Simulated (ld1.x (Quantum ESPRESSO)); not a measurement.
## Plane-wave convergence, ultrasoft potential for berkelium (Bk)

```json
{"Element": "Bk (Z = 97)", "Generator": "ld1.x (Quantum ESPRESSO) 7.5", "Type": "ultrasoft", "Functional": "PBE", "Relativity": "scalar-relativistic", "Frozen core": "[Rn] 5f8", "Valence charge": "3", "Reference configuration": "6d1 7s1.5 7p0 (charge +0.5)", "Partial waves": "7s (bound): rcut 2.80, rcutus 3.40 bohr; 7s channel at 0.75 Ry: rcut 2.80, rcutus 3.40 bohr; 7p (bound, empty): rcut 2.70, rcutus 3.55 bohr; 7p channel at 0.65 Ry: rcut 2.70, rcutus 3.55 bohr; 6d (bound): rcut 3.15, rcutus 4.30 bohr; 6d channel at 2 Ry: rcut 3.15, rcutus 4.30 bohr", "Local potential": "all-electron potential smoothed inside 2.75 bohr (lloc = -1)", "Core correction": "a·sin(br)/r model core inside 3.00 bohr", "Augmentation charge": "PSQ, inside the norm-conserving radii"}
```

The pseudo-atom Hamiltonian at the reference potential is diagonalised in spherical Bessel functions j_l(qr) that vanish at 20 bohr, with q² up to the cutoff. All-electron valence levels (Ry): 7s -0.5311, 7p -0.2354, 6d -0.3464.

Task: How do the lowest levels (Ry) of each channel move with the cutoff, and are there ghosts?

Result:

| cutoff (Ry) | s #1 | s #2 | s #3 | p #1 | p #2 | d #1 | d #2 | f #1 | Σ f·Δε (mRy) |
| --- | --- | --- | --- | --- | --- | --- | --- | --- | --- |
| 8 | -0.5311 | -0.1679 | -0.1043 | -0.4792 | -0.2354 | -0.3463 | -0.0392 | 0.0171 | 0.1 |
| 10 | -0.5311 | -0.4440 | -0.1044 | -0.5883 | -0.2354 | -0.3464 | -0.0393 | 0.0171 | 0.0 |
| 400 | -0.6248 | -0.5311 | -0.1044 | -0.6545 | -0.2354 | -0.3464 | -0.0393 | 0.0171 | 0.0 |

Result: ghost states, extra bound levels that the all-electron valence spectrum of the same l lacks: p at -8.9 eV, s at -8.5 eV (a true bound ghost makes a file unfit for plane-wave use); 10 mRy is reached at 6 Ry and 1 mRy at 6 Ry.

Test run stopped at test 4 of 7 (negative rho).

The calculation behind this needed 2.2 s of wall time on one thread (processor not recorded).
